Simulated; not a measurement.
Basis sets compared for Cu(AsH3)(CN) (CH₃AsCuN). The state is a singlet with charge 0. Geometry B3LYP-D4/def2-SVP. The program on 4 threads of Arm Neoverse V2 on a shared host; times are rough, and most runs start from earlier orbitals.

```xyz
7

Cu    0.3899   -0.7896   -0.3533
As   -0.5445    1.1709    0.4818
H    -0.9437    2.2877   -0.4580
H     0.2316    2.0097    1.4737
H    -1.8404    1.0898    1.2590
C     1.1251   -2.3867   -1.0015
N     1.5820   -3.3818   -1.4017
```

The 6-31G sets use Cartesian d functions. B3LYP takes the VWN-RPA correlation.

Binding counts from free atoms (Cu doublet, As quartet, H doublet, C triplet, N quartet) in the same basis, without a counterpoise term.

```
                         level  functions  energy (Eh)  HOMO (eV)  LUMO (eV)  binding per atom (eV)  wall time
                     HF/STO-3G         49   -3922.4052      -3.59       2.73                      –      0.7 s
                      HF/6-31G         82   -3966.4742     -10.25       1.48                   1.91     0.55 s
               PBE-D4/def2-SVP        106   -3969.7774      -5.87      -1.87                   3.47      0.9 s
PBE-D4/def2-TZVP (with forces)        173   -3970.4180      -6.21      -2.11                   3.41        2 s
           r2SCAN-D4/def2-TZVP        173   -3971.0308      -6.32      -1.93                   3.30      3.5 s
                B3LYP-D4/6-31G         82   -3970.4342      -6.34      -1.41                   3.24      1.1 s
            B3LYP-D4/def2-TZVP        173   -3971.2091      -7.48      -1.51                   3.30      2.9 s
              PBE0-D4/def2-SVP        106   -3969.8457      -7.35      -1.05                   3.31      1.4 s
             PBE0-D4/def2-TZVP        173   -3970.4745      -7.65      -1.27                   3.26      2.8 s
```

(1) Estimate the rows for PBE-D4/def2-TZVPD, r2SCAN-D4/def2-TZVPD, PBE0-D4/def2-TZVPD.

Results:

(1) 
```json
{"level": "PBE-D4/def2-TZVPD", "functions": "203", "energy (Eh)": "-3970.4197", "HOMO (eV)": "-6.25", "LUMO (eV)": "-2.29", "binding per atom (eV)": "3.41", "wall time": "2.1 s"}
{"level": "r2SCAN-D4/def2-TZVPD", "functions": "203", "energy (Eh)": "-3971.0321", "HOMO (eV)": "-6.34", "LUMO (eV)": "-2.09", "binding per atom (eV)": "3.31", "wall time": "4.6 s"}
{"level": "PBE0-D4/def2-TZVPD", "functions": "203", "energy (Eh)": "-3970.4759", "HOMO (eV)": "-7.68", "LUMO (eV)": "-1.50", "binding per atom (eV)": "3.27", "wall time": "3.3 s"}
```
